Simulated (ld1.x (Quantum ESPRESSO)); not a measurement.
# calcium (Ca): PAW pseudisation with LDA (PZ), scalar-relativistic reference atom.

ld1.x (Quantum ESPRESSO) 7.5 was run on this input:

```
&input
   title='Ca', zed=20., rel=1, dft='PZ', iswitch=3,
   config='[Ar] 3d0 4s2 4p0',
   nld=3, rlderiv=3.75, eminld=-5.0, emaxld=5.0, deld=0.02
 /
 &inputp
   pseudotype=3, lpaw=.true., tm=.true., lloc=-1, rcloc=1.75,
   nlcc=.true., new_core_ps=.true., rcore=1.45,
   which_augfun='PSQ', rmatch_augfun_nc=.true.,
   file_pseudopw='Ca.UPF', file_wfcaegen='ae.wfc', file_wfcncgen='nc.wfc', file_beta='beta', file_chi='chi', file_wfcusgen='us.wfc'
 /
6
3S  1  0   2.00   0.00  2.10  2.20  0.0
4S  2  0   2.00   0.00  2.10  2.20  0.0
3P  2  1   6.00   0.00  1.80  2.45  0.0
4P  3  1   0.00   0.00  1.80  2.45  0.0
3D  3  2   0.00   0.00  3.20  3.45  0.0
3D  3  2   0.00   2.40  3.20  3.45  0.0
 &test
   configts(1)='3s2 3p6 3d0 4s2 4p0'
 /
```

Command:

```bash
ld1.x < Ca.in > Ca.out
```

Resulting log (shortened: banner, matrices, multipoles, cross overlaps and the repeated all-electron block are left out):

```
Program LD1 v.7.5
     --------------------------- All-electron run ----------------------------

     Ca
     scalar relativistic calculation

     atomic number is 20.00
     dft =PZ   lsd =0 sic =0 latt =0  beta=0.20 tr2=1.0E-14
     Exchange-correlation= PZ
                           (   1   1   0   0   0   0   0)
     mesh =1169 r(mesh) =  99.90979 a.u. xmin = -7.00 dx = 0.01250
     1 Ry =  13.60569312 eV, c = 137.03599908

     n l     nl                  e(Ry)          e(Ha)          e(eV)
     1 0     1S 1( 2.00)      -289.4392      -144.7196     -3938.0213
     2 0     2S 1( 2.00)       -30.3638       -15.1819      -413.1205
     2 1     2P 1( 6.00)       -24.5916       -12.2958      -334.5861
     3 0     3S 1( 2.00)        -3.4414        -1.7207       -46.8227
     3 1     3P 1( 6.00)        -2.0563        -1.0281       -27.9772
     3 2     3D 1( 0.00)        -0.1567        -0.0783        -2.1319
     4 0     4S 1( 2.00)        -0.2844        -0.1422        -3.8688
     4 1     4P 1( 0.00)        -0.1059        -0.0530        -1.4413

     final scf error:  8.2E-15 reached in  23 iterations

     Etot =   -1357.377839 Ry,    -678.688920 Ha,  -18468.066335 eV

     Ekin =    1365.740427 Ry,     682.870214 Ha,   18581.845137 eV
     Encl =   -3227.098471 Ry,   -1613.549235 Ha,  -43906.911472 eV
     Eh   =     572.580625 Ry,     286.290313 Ha,    7790.356278 eV
     Exc  =     -68.600421 Ry,     -34.300211 Ha,    -933.356278 eV

     normalization and overlap integrals

     s(1S/1S) =  1.000000  <r> =   0.0770  <r2> =    0.0080  r(max) =   0.0506
     s(2S/2S) =  1.000000  <r> =   0.3655  <r2> =    0.1583  r(max) =   0.3025
     s(2P/2P) =  1.000000  <r> =   0.3284  <r2> =    0.1335  r(max) =   0.2477
     s(3S/3S) =  1.000000  <r> =   1.1584  <r2> =    1.5516  r(max) =   0.9918
     s(3P/3P) =  1.000000  <r> =   1.2740  <r2> =    1.9199  r(max) =   1.0427
     s(3D/3D) =  1.000000  <r> =   2.3275  <r2> =    7.5803  r(max) =   1.2895
     s(4S/4S) =  1.000000  <r> =   3.9719  <r2> =   18.1334  r(max) =   3.3343
     s(4P/4P) =  1.000000  <r> =   5.3404  <r2> =   33.1686  r(max) =   4.3897

     ------------------------ End of All-electron run ------------------------

     --------------------- Generating PAW atomic setup --------------------

      Generating local potential from pseudized AE potential:
      Matching radius rcloc =   1.7500

      Local pseudo, rcloc= 1.741 Estimated cut-off energy=     8.09 Ry

      Computing core charge for nlcc:

       r > 1.46 : true rho core
      Core charge pseudized with two Bessel functions
      Integrated core pseudo-charge :   0.05
      Wfc-us  3S rcutus= 2.180  Estimated cut-off energy=    11.71 Ry
      Wfc-us  4S rcutus= 2.180  Estimated cut-off energy=    24.26 Ry
      Wfc-us  3P rcutus= 2.470  Estimated cut-off energy=    14.13 Ry
      Wfc-us  4P rcutus= 2.470  Estimated cut-off energy=    26.91 Ry
      Wfc-us  3D rcutus= 3.419  Estimated cut-off energy=     9.89 Ry
      Wfc-us  3D rcutus= 3.419  Estimated cut-off energy=    13.10 Ry

     Required augmentation: PSQ   radius:    3.450000

     Q pseudized with Bessel functions
     Expected ecutrho=     105.8307 due to l1=  1   l2=  2

     Estimated PAW energy = -130.022888 Ryd

     ------------------- End of pseudopotential generation -------------------

     Computing logarithmic derivative in   3.75481
     Computing logarithmic derivative in   3.75481
     Computing the partial wave expansion
     R is outside the sphere for l=    0 j= 0.00
     R is outside the sphere for l=    0 j= 0.00
     R is outside the sphere for l=    1 j= 0.00
     R is outside the sphere for l=    1 j= 0.00
     R is outside the sphere for l=    2 j= 0.00
     R is outside the sphere for l=    2 j= 0.00

     ---------------------- Testing the pseudopotential ----------------------

     Ca
     scalar relativistic calculation

     atomic number is 20.00   valence charge is 10.00
     dft = SLA  PZ   NOGX NOGC   lsd =0 sic =0 latt =0  beta=0.20 tr2=1.0E-14
     mesh =1169 r(mesh) =  99.90979 xmin = -7.00 dx = 0.01250

     n l     nl             e AE (Ry)        e PS (Ry)    De AE-PS (Ry)
     1 0     3S   1( 2.00)       -3.44140       -3.44137       -0.00003
     2 1     3P   1( 6.00)       -2.05629       -2.05626       -0.00003
     3 2     3D   1( 0.00)       -0.15669       -0.15669       -0.00000
     2 0     4S   1( 2.00)       -0.28435       -0.28435       -0.00000
     3 1     4P   1( 0.00)       -0.10593       -0.10593       -0.00000

     eps = 7.0E-15  iter =  5

     Etot =   -1357.377839 Ry,    -678.688920 Ha,  -18468.066335 eV
     Etotps =  -130.022883 Ry,     -65.011442 Ha,   -1769.051451 eV

     Ekin =      90.205928 Ry,      45.102964 Ha,    1227.314171 eV
     Encl =    -208.458363 Ry,    -104.229182 Ha,   -2836.220521 eV
     Ehrt =      56.830031 Ry,      28.415016 Ha,     773.211967 eV
     Ecxc =     -68.600479 Ry,     -34.300240 Ha,    -933.357068 eV
     (Ecc =      -0.017549 Ry,      -0.008775 Ha,      -0.238771 eV)

     ---------------------- End of pseudopotential test ----------------------
```

The ghost test of this file was not conclusive. Its overlap operator is not positive definite in a basis up to 400 Ry (lowest eigenvalue p -250.96), so the file is unfit for use: the generalised eigenproblem breaks down once the basis is large enough, and its test numbers describe a broken file.

Generation and configuration tests took about 1.7 s on one core of a shared server CPU.

Transferability test of the new file with ld1.x, input:

```
&input
   title='Ca', zed=20., rel=1, dft='PZ', iswitch=2,
   config='[Ar] 3d0 4s2 4p0'
 /
 &test
   file_pseudo='Ca.UPF', nconf=10,
   configts(1)='3s2 3p6 3d0 4s2 4p0',
   configts(2)='3s2 3p6 3d0 4s1 4p0',
   configts(3)='3s2 3p6 3d0 4s0 4p0',
   configts(4)='3s2 3p6 3d0 4s1.5 4p0',
   configts(5)='3s2 3p6 3d0 4s1 4p1',
   configts(6)='3s2 3p6 3d0 4s0 4p1',
   configts(7)='3s2 3p6 3d1 4s1 4p0',
   configts(8)='3s1 3p6 3d0 4s2 4p0',
   configts(9)='3s2 3p6 3d0 4s1 4p0', lsdts(9)=1,
   configts(10)='3s2 3p6 3d0 4s1.5 4p0', lsdts(10)=1
 /
```

```bash
ld1.x < Ca.test.in > Ca.test.out
```

Pseudopotential blocks of its output, shortened (energy terms left out; the distinct warnings before each block abridged to one line each):

```
     ---------------------- Testing the pseudopotential ----------------------

     n l     nl             e AE (Ry)        e PS (Ry)    De AE-PS (Ry)
     1 0     3S   1( 2.00)       -3.44140       -3.44137       -0.00003
     2 1     3P   1( 6.00)       -2.05629       -2.05626       -0.00003
     3 2     3D   1( 0.00)       -0.15669       -0.15669       -0.00000
     2 0     4S   1( 2.00)       -0.28435       -0.28435       -0.00000
     3 1     4P   1( 0.00)       -0.10593       -0.10593       -0.00000

     eps = 7.0E-15  iter =  5

     Etot =   -1357.377839 Ry,    -678.688920 Ha,  -18468.066335 eV
     Etotps =  -130.022883 Ry,     -65.011442 Ha,   -1769.051451 eV

     ---------------------- End of pseudopotential test ----------------------

          ---------------------- Testing the pseudopotential ----------------------

     n l     nl             e AE (Ry)        e PS (Ry)    De AE-PS (Ry)
     1 0     3S   1( 2.00)       -3.95384       -3.95562        0.00178
     2 1     3P   1( 6.00)       -2.56618       -2.56790        0.00172
     3 2     3D   1( 0.00)       -0.63113       -0.63111       -0.00002
     2 0     4S   1( 1.00)       -0.67432       -0.67437        0.00004
     3 1     4P   1( 0.00)       -0.44581       -0.49224        0.04642  !

     eps = 6.1E-15  iter = 12

     Etot =   -1356.902836 Ry,    -678.451418 Ha,  -18461.603590 eV
     Etotps =  -129.547839 Ry,     -64.773920 Ha,   -1762.588147 eV
     dEtot_ae =       0.475003 Ry
     dEtot_ps =       0.475044 Ry,   Delta E=      -0.000041 Ry

     ---------------------- End of pseudopotential test ----------------------

          Warning: n=3, l=1 expected 1 nodes, found 2
     ---------------------- Testing the pseudopotential ----------------------

     n l     nl             e AE (Ry)        e PS (Ry)    De AE-PS (Ry)
     1 0     3S   1( 2.00)       -4.56192       -4.56560        0.00368
     2 1     3P   1( 6.00)       -3.16898       -3.17257        0.00359
     3 2     3D   1( 0.00)       -1.18482       -1.18123       -0.00359
     2 0     4S   1( 0.00)       -1.05876       -1.05869       -0.00007
     3 1     4P   1( 0.00)       -0.77134       -1.00274        0.23140  !

     eps = 8.0E-15  iter = 11

     Etot =   -1356.024518 Ry,    -678.012259 Ha,  -18449.653453 eV
     Etotps =  -128.669464 Ry,     -64.334732 Ha,   -1750.637237 eV
     dEtot_ae =       1.353322 Ry
     dEtot_ps =       1.353420 Ry,   Delta E=      -0.000098 Ry

     ---------------------- End of pseudopotential test ----------------------

          ---------------------- Testing the pseudopotential ----------------------

     n l     nl             e AE (Ry)        e PS (Ry)    De AE-PS (Ry)
     1 0     3S   1( 2.00)       -3.68399       -3.68477        0.00078
     2 1     3P   1( 6.00)       -2.29787       -2.29862        0.00075
     3 2     3D   1( 0.00)       -0.38154       -0.38166        0.00012
     2 0     4S   1( 1.50)       -0.47286       -0.47287        0.00002
     3 1     4P   1( 0.00)       -0.26858       -0.27929        0.01071  !

     eps = 5.0E-15  iter = 11

     Etot =   -1357.189200 Ry,    -678.594600 Ha,  -18465.499769 eV
     Etotps =  -129.834234 Ry,     -64.917117 Ha,   -1766.484740 eV
     dEtot_ae =       0.188639 Ry
     dEtot_ps =       0.188650 Ry,   Delta E=      -0.000011 Ry

     ---------------------- End of pseudopotential test ----------------------

          ---------------------- Testing the pseudopotential ----------------------

     n l     nl             e AE (Ry)        e PS (Ry)    De AE-PS (Ry)
     1 0     3S   1( 2.00)       -3.54170       -3.44610       -0.09560  !
     2 1     3P   1( 6.00)       -2.15510       -2.06779       -0.08731  !
     3 2     3D   1( 0.00)       -0.23766       -0.15223       -0.08542  !
     2 0     4S   1( 1.00)       -0.33429       -0.31515       -0.01915  !
     3 1     4P   1( 1.00)       -0.14617       -0.14258       -0.00359

     eps = 3.6E-15  iter = 19

     Etot =   -1357.194756 Ry,    -678.597378 Ha,  -18465.575351 eV
     Etotps =  -129.846544 Ry,     -64.923272 Ha,   -1766.652236 eV
     dEtot_ae =       0.183084 Ry
     dEtot_ps =       0.176339 Ry,   Delta E=       0.006745 Ry

     ---------------------- End of pseudopotential test ----------------------

          Warning: n=1, l=0 expected 0 nodes, found 1
     Warning: n=2, l=1 expected 0 nodes, found 1
     ---------------------- Testing the pseudopotential ----------------------

     n l     nl             e AE (Ry)        e PS (Ry)    De AE-PS (Ry)
     1 0     3S   1( 2.00)       -4.04469       -3.78988       -0.25482  !
     2 1     3P   1( 6.00)       -2.65517       -2.42025       -0.23492  !
     3 2     3D   1( 0.00)       -0.70554       -0.45595       -0.24958  !
     2 0     4S   1( 0.00)       -0.71814       -0.64874       -0.06940  !
     3 1     4P   1( 1.00)       -0.48713       -0.47323       -0.01390  !

     eps = 8.1E-16  iter = 20

     Etot =   -1356.673370 Ry,    -678.336685 Ha,  -18458.481537 eV
     Etotps =  -129.366008 Ry,     -64.683004 Ha,   -1760.114210 eV
     dEtot_ae =       0.704470 Ry
     dEtot_ps =       0.656875 Ry,   Delta E=       0.047595 Ry

     ---------------------- End of pseudopotential test ----------------------
```

The test run then stopped with an error in new_paw_hamiltonian: “negative rho”.
